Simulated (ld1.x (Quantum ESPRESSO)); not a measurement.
## Logarithmic derivatives: Cs, PAW

ld1.x (Quantum ESPRESSO) 7.5 input, shortened:

```
&input
   title='Cs', zed=55., rel=1, dft='PBE', iswitch=3,
   config='[Xe] 5d0 6s0.5 6p0'
 /
 &inputp
   pseudotype=3, lpaw=.true., tm=.true., lloc=-1, rcloc=3.20,
   nlcc=.true., new_core_ps=.true., rcore=1.55,
   which_augfun='BESSEL', rmatch_augfun=2.00
 /
6
5S  1  0   2.00   0.00  2.25  2.30  0.0
6S  2  0   0.50   0.00  2.25  2.30  0.0
5P  2  1   6.00   0.00  3.55  3.85  0.0
6P  3  1   0.00   0.00  3.55  3.85  0.0
5D  3  2   0.00   0.00  3.50  4.25  0.0
5D  3  2   0.00   3.25  3.50  4.25  0.0
 &test
   configts(1)='5s2 5p6 5d0 6s0.5 6p0'
 /
```

The phase is arctan(r·u′/u) with u = r·R(r), unwrapped; energies in Ry, scanned from -4 to 5 Ry. A pole is an energy at which the radial function vanishes at the test radius. The pseudo phase is shifted by a multiple of π to meet the all-electron one at the reference energy, and phase errors are pseudo minus all-electron; the curves can meet again beyond the range given. Levels narrower than the energy grid can be missing from the lists of poles.

| channel | radius (bohr) | reference energy (Ry) | poles, all-electron | poles, pseudo | unbroken range about the reference energy with phases within 0.05 rad | phase error 1 Ry above the reference energy (rad) |
| --- | --- | --- | --- | --- | --- | --- |
| s | 4.59 | -0.28 | -2.14, 0.50, 3.53 | -2.13, 0.51 | below 1.2 | +0.006 |
| p | 4.59 | -0.16 | -1.14, 1.07, 4.27 | -1.14, 0.45, 4.41 | -0.2 to -0.1 | -0.275 |
| d | 4.59 | -0.16 | 0.12, 2.20 | 0.12, 2.24 | below 0.7 | +0.146 |

The ghost test of this file was not conclusive. Its overlap operator is not positive definite in a basis up to 400 Ry (lowest eigenvalue s -15.18, p -10.16), so the file is unfit for use: the generalised eigenproblem breaks down once the basis is large enough, and its test numbers describe a broken file.

Phases in the s channel:

```
E (Ry)  all-electron  pseudo
 -4.00         1.454   1.454
 -3.76         1.450   1.450
 -3.52         1.445   1.445
 -3.28         1.440   1.440
 -3.04         1.433   1.433
 -2.80         1.426   1.426
 -2.56         1.417   1.417
 -2.32         1.402   1.402
 -2.08        -1.722  -1.722
 -1.84        -1.754  -1.753
 -1.60        -1.775  -1.775
 -1.36        -1.802  -1.802
 -1.12        -1.843  -1.842
 -0.88        -1.910  -1.910
 -0.64        -2.054  -2.054
 -0.40        -2.540  -2.540
 -0.16        -3.986  -3.986
  0.08        -4.495  -4.494
  0.32        -4.649  -4.648
  0.56        -4.731  -4.728
  0.80        -4.793  -4.785
  1.04        -4.857  -4.836
  1.28        -4.944  -4.883
  1.52        -5.120  -4.908
  1.76        -5.744  -4.866
  2.00        -7.146  -4.782
  2.24        -7.551  -4.740
  2.48        -7.683  -4.737
  2.72        -7.749  -4.751
  2.96        -7.791  -4.774
  3.20        -7.821  -4.804
  3.44        -7.846  -4.849
  3.68        -7.867  -4.927
  3.92        -7.889  -5.120
  4.16        -7.911  -6.104
  4.40        -7.937  -7.391
  4.64        -7.972  -7.632
  4.88        -8.024  -7.719
```

Time and hardware: the run behind this took 2.3 s of wall time on one thread (processor not recorded).
